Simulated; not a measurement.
All-electron atom: the caesium ion Cs+ in [Xe] (the NIST ground configuration). Method: non-relativistic Kohn-Sham, exchange-only B88, spin-polarised, spherical densities, point nucleus; relativity is left out, which matters for an element this heavy; computed with a radial shooting solver on a logarithmic mesh with Libxc functionals.

Normalised radial functions P(r) = r R(r), r in bohr:

r              4d
0.00325    0.0001
0.004334   0.0002
0.005735   0.0004
0.007649   0.0010
0.01012    0.0021
0.0135     0.0047
0.01786    0.0101
0.02363    0.0211
0.03152    0.0436
0.0417     0.0847
0.05562    0.1585
0.07359    0.2714
0.09815    0.4282
0.1299     0.5872
0.1718     0.6732
0.2292     0.5653
0.3032     0.1869
0.4045    -0.4198
0.5351    -0.9765
0.7138    -1.2147
0.9444    -1.0350
1.25      -0.6409
1.667     -0.2788
2.205     -0.0849
2.941     -0.0155
3.891     -0.0016
5.19      -0.0001
6.867     0.0000

4d: eigenvalue -81.248 eV, 1 radial node at r = 0.334 bohr, <r> = 0.832 bohr, 90 % of the charge inside 1.26 bohr.

Timing: the calculation behind this needed 0.32 s (wall time) on one thread (processor not recorded).
